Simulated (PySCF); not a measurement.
Here is a job for PySCF.
```python
from pyscf import gto, scf, mp

mol = gto.M(
    atom='''
C    -2.151560   -1.054353   -0.187000
O    -1.037066   -0.602829    0.564913
C    -0.740969    0.759780    0.443960
C     0.323263    1.035349   -0.630172
O     1.646239    0.692320   -0.086505
C     1.873565   -0.733662    0.088834
H    -3.060519   -0.524949    0.107581
H    -2.259088   -2.110624    0.045406
H    -1.992839   -0.931520   -1.262531
H    -0.356108    1.098641    1.411680
H    -1.635965    1.344452    0.203913
H     0.353005    2.099519   -0.865766
H     0.130603    0.448120   -1.532174
H     2.344771    1.050330   -0.671542
H     2.805482   -0.851175    0.638893
H     1.042110   -1.131258    0.673113
H     1.929361   -1.250151   -0.869566
''',
    basis='sto-3g',
    charge=1,
    spin=4,
    verbose=4,
)

mf = scf.UHF(mol)
mf.kernel()

pt = mp.MP2(mf)
pt.kernel()
print('E(MP2) = %.10f' % pt.e_tot)
```

Problem. What does this run give for the SCF-reference HOMO energy, total energy, MP2 correlation energy, number of basis functions, nuclear repulsion energy?

Solution. 
The SCF-reference HOMO energy comes out as -4.77 eV and the total energy comes out as -303.0076 Eh. The MP2 correlation energy comes out as -0.2732 Eh, the number of basis functions is 41 and the nuclear repulsion energy comes out as 275.0134 Eh.

These values belong to a quintet (`spin=4`), an excited spin state of this cation, protonated 1,2-dimethoxyethane, whose ground state is a closed-shell singlet. The HOMO is that of the spin-up electrons.
